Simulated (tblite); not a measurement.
Start geometry of `Cc1pccc(C(C)C)p1` from a force field or distance geometry (Å):
```
atom  x, y, z in Å
C1     3.7328    0.4435    0.6769
C2     2.5130    0.5092   -0.2072
P3     2.6242   -0.0023   -1.9629
C4     1.0251   -0.8971   -2.0383
C5    -0.0878   -0.6507   -1.1973
C6    -0.2636    0.2857   -0.1487
C7    -1.5700    0.3886    0.6117
C8    -2.7168    0.8190   -0.2928
C9    -1.8981   -0.9260    1.3401
P10    1.0592    1.5286    0.2807
H11    4.3527    1.3243    0.5147
H12    3.4362    0.4077    1.7363
H13    4.3115   -0.4492    0.4790
H14    0.9412   -1.6600   -2.8105
H15   -0.9521   -1.2838   -1.4132
H16   -1.4776    1.1574    1.4038
H17   -2.9344    0.0698   -1.0655
H18   -2.4942    1.7534   -0.8023
H19   -3.6404    0.9634    0.2903
H20   -1.0769   -1.2234    2.0047
H21   -2.8043   -0.7968    1.9593
H22   -2.0902   -1.7418    0.6405
```

Task: What comes out of this run: GFN2-xTB geometry optimisation, gas phase in tblite?

Result: 
```
atom  x, y, z in Å
C1     3.8374    0.8330    0.4496
C2     2.5239    0.2901   -0.0604
P3     2.6242   -0.6671   -1.5120
C4     0.9743   -1.0878   -1.8273
C5    -0.1575   -0.7585   -1.1104
C6    -0.2241    0.0002    0.0443
C7    -1.5684    0.2530    0.6955
C8    -2.5024    1.0168   -0.2441
C9    -2.2065   -1.0549    1.1654
P10    1.1267    0.7246    0.8806
H11    4.1159    1.7297   -0.1067
H12    3.7679    1.1023    1.5031
H13    4.6380    0.1052    0.3209
H14    0.8353   -1.6981   -2.7133
H15   -1.0953   -1.1407   -1.4985
H16   -1.3962    0.8800    1.5807
H17   -2.7330    0.4305   -1.1304
H18   -2.0382    1.9491   -0.5594
H19   -3.4354    1.2497    0.2644
H20   -1.5467   -1.5648    1.8644
H21   -3.1510   -0.8522    1.6653
H22   -2.3992   -1.7208    0.3276
```

The energy falls by 1.618 eV over 115 L-BFGS steps, the largest force on an atom goes from 3.25 to 0.010 eV/Å, and the atoms move by 0.507 Å rms after alignment. The bond that changes most is C6–P10 (ends: substituted aromatic carbon; phosphorus bonded to 2 C), which shortens by 0.119 Å. Bonds longer at the end by more than 0.005 Å: 2 of 22; shorter: 14. Among the angles that change most is P3–C2–P10, from 117.2° to 129.4°. Among the dihedrals that turn most is P3–C2–P10–C6, from 61° to -1°. Rotational constants go from 1659, 630.5, 539.6 to 1822, 652.4, 537.4 MHz. The orientation of the end geometry is arbitrary; only internal coordinates are fixed.

Time: 1.8 s wall. Hardware: one thread, Arm Neoverse N1 (aarch64) (shared host).

Its lowest GFN2-xTB frequency is 16i cm⁻¹, too small to tell a flat minimum from a shallow saddle. The numbers are those of one conformer.

These are computed values.
